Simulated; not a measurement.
Problem. Coulomb parameter of the 3d shell of the nickel ion Ni2+ in the model configuration [Ar] 3d6.5 4p1.5, as a second difference U = [E(n + 0.5) + E(n - 0.5) - 2 E(n)] / (0.5)^2 with all orbitals relaxed. "Bare": the charge of the atom changes with n. "Screened": the 4p shell takes up the change at fixed total charge, which measures U(3d,3d) + U(4p,4p) - 2 U(3d,4p). All-electron calculation, Dirac Kohn-Sham, PBEsol, spin-unpolarised, spherical densities, finite nucleus; open shells are shared between the two j in proportion to 2j + 1; Fermi nuclear charge, rms radius 3.7757 fm. Program: a radial shooting solver on a logarithmic mesh with Libxc functionals. Estimate both.

Solution. U(bare) = 19.024 eV, U(screened by 4p) = 6.380 eV.

Time and hardware: 5 timed runs behind this took 0.07 s of wall time each, on one thread (processor not recorded).
